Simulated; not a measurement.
Input for the program:
Input:
```yaml
crystal:
  periodic: [false, false, false]
  atoms:
    - {symbol: F, position_ang: [-0.00000000, -0.00000000, -1.04610145]}
    - {symbol: Cl, position_ang: [0.00000000, 0.00000000, 0.55381842]}
basis:
  gaussian:
    orbitals: def2-TZVP
total_charge: 1
magnetization: {spin_polarized: true, initial_magnetization: 1}
correlation: {method: mp2, electrons: outside_noble_gas}
accuracy: high
```

Problem. What does this run give for the total energy, number of basis functions, SCF-reference <S^2>, MP2 correlation energy?

Solution. 
- total energy: -558.8751 Eh
- number of basis functions: 68
- SCF-reference <S^2>: 0.764
- MP2 correlation energy: -0.4124 Eh
